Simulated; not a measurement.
Task: Spin polarisation of the 4f10 shell in the dysprosium ion Dy+. Start: [Xe] 4f(up 5, down 5) 6s(up 0.5, down 0.5); electrons of 4f are moved from spin down to spin up, other shells keep equal spins. All-electron calculation, scalar-relativistic Kohn-Sham, PBE, spin-polarised, spherical densities, point nucleus. Program: a radial shooting solver on a logarithmic mesh with Libxc functionals. Estimate the energy gained and the exchange splitting at a moment of 4 Bohr magnetons.

Result: At moment 4 the spin-polarisation energy is -2.926 eV and the 4f exchange splitting 2.920 eV, that is 0.730 eV per Bohr magneton; E = -I m^2/4 would give I = 0.731 eV.

Run times: of two timed runs behind this, the shorter took 0.31 s of wall time and the longer 0.32 s, on one thread (processor not recorded).
